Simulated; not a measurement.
Computed with an electronic-structure code on PBE0-D4/def2-TZVP structures; ΔE is electronic, products minus reactants. CCSD(T)/CBS is the MP2 limit (def2-TZVPP, def2-QZVPP) plus CCSD(T) − MP2 in def2-TZVPP, frozen cores. DFT in def2-TZVPP. B3LYP here is the variant with VWN-RPA as its local correlation; programs differ in this. For Se outer-core shells are correlated without core-valence functions, which leaves a few kJ/mol of doubt a bond. Scalar relativity is left out up to krypton. Each species was taken in one conformer, which may not be the lowest.

Reaction (redistribution): `C[SiH2][SiH2]F` + `FC1[SiH2][Se]1` → `C[SiH](F)[SiH2]F` + `C1[SiH2][Se]1`

`C[SiH2][SiH2]F`:

Z-matrix (Å, degrees):
```
C
Si 1 1.875
H 1 1.092 2 110.6
H 1 1.092 2 110.7 3 120.0
H 1 1.092 2 110.8 3 -119.9
Si 2 2.343 1 111.7 3 59.9
H 2 1.490 1 110.7 3 -61.7
H 2 1.492 1 110.8 3 178.9
F 6 1.610 2 109.6 1 -57.9
H 6 1.489 2 111.6 1 60.6
H 6 1.487 2 112.3 1 -177.3
```

`FC1[SiH2][Se]1`:

```xyz
7

F    -1.388    0.180   -1.388
C    -0.148    0.317   -0.844
Si    0.230   -0.460    0.799
Se    0.005    1.746    0.560
H     0.594    0.458   -1.625
H    -0.865   -1.216    1.442
H     1.573   -1.026    1.056
```

`C[SiH](F)[SiH2]F`:

Cartesian coordinates in Å:
```
C -1.056 0.320 -1.337
Si 0.406 -0.518 -0.555
F 1.750 -0.083 -1.331
Si 0.683 0.108 1.699
F -0.678 -0.257 2.479
H -0.962 1.407 -1.292
H -1.162 0.023 -2.383
H -1.971 0.035 -0.808
H 0.288 -1.996 -0.680
H 1.798 -0.612 2.367
H 0.904 1.573 1.842
```

`C1[SiH2][Se]1`:

```xyz
7

C    -0.660   -0.604    0.282
Si    0.557    0.579   -0.429
Se    0.695   -0.090    1.689
H    -1.658   -0.267    0.539
H    -0.604   -1.657    0.031
H     1.551    0.075   -1.401
H     0.119    1.963   -0.711
```

```
             level  ΔE (kJ/mol)  difference from CCSD(T)/CBS
         r2SCAN-D4       -221.9                         12.7
          B3LYP-D4       -222.7                         11.9
          PBE-QIDH       -232.2                          2.4
               PBE       -206.5                         28.1
            revPBE       -205.9                         28.7
              BLYP       -213.4                         21.2
             B3LYP       -222.8                         11.8
       HF/def2-SVP       -222.8                         11.8
SCS-MP2/def2-QZVPP       -241.8                         -7.2
     MP2/CBS(def2)       -245.9                        -11.3
       CCSD(T)/CBS       -234.6                            0
```

(1) What do rigid-rotor, harmonic-oscillator terms from PBE0-D4/def2-TZVP frequencies (298.15 K, 1 bar) make of the CCSD(T)/CBS value? (An estimate is asked.)

Largest T1 diagnostic among the species: 0.012.

## Answers

(1) Computed: ΔZPE = +6.6 kJ/mol, ΔH = -227.9 kJ/mol, ΔS = 2 J/(mol·K), ΔG = -228.6 kJ/mol. Modes under 50 cm⁻¹ make the entropy rough.

From PBE to PBE0 (25 % exact exchange), in def2-TZVPP and without D4, ΔE moves by −11.7 kJ/mol. At CCSD(T), def2-SVP lies +28.6 kJ/mol from the extrapolated value and def2-TZVPP +3.9 kJ/mol. Leaving LDA and LC-ωPBE aside and taking each functional with its dispersion term where it has one, the values, not all of them listed here, spread over 29.6 kJ/mol, from BHLYP-D4 to revPBE-D4.

CCSD(T)/CBS has its own doubt, a few kJ/mol and more with outer-core shells, so smaller differences from it don't rank the levels.

Wall-clock times of runs on species here (7 to 11 atoms): revPBE-D4/def2-TZVPP single point (4 runs), 1.6 to 2.1 s each; LC-wPBE/def2-TZVPP single point (3 runs), 2.3 to 2.7 s each; PBE0-D4/def2-TZVPP single point (4 runs), 2.1 to 3.2 s each; r2SCAN-D4/def2-TZVPP single point (4 runs), 3.3 to 5.5 s each; PBE0-D4/def2-TZVP relaxation (4 runs), 19 to 25 s each; PBE0-D4/def2-TZVP vibrational analysis (4 runs), 93 s to 2.2 min each. They ran on 2 to 4 threads of AMD EPYC 7B13 or Arm Neoverse V1. The hosts were shared, and the program was a development build.
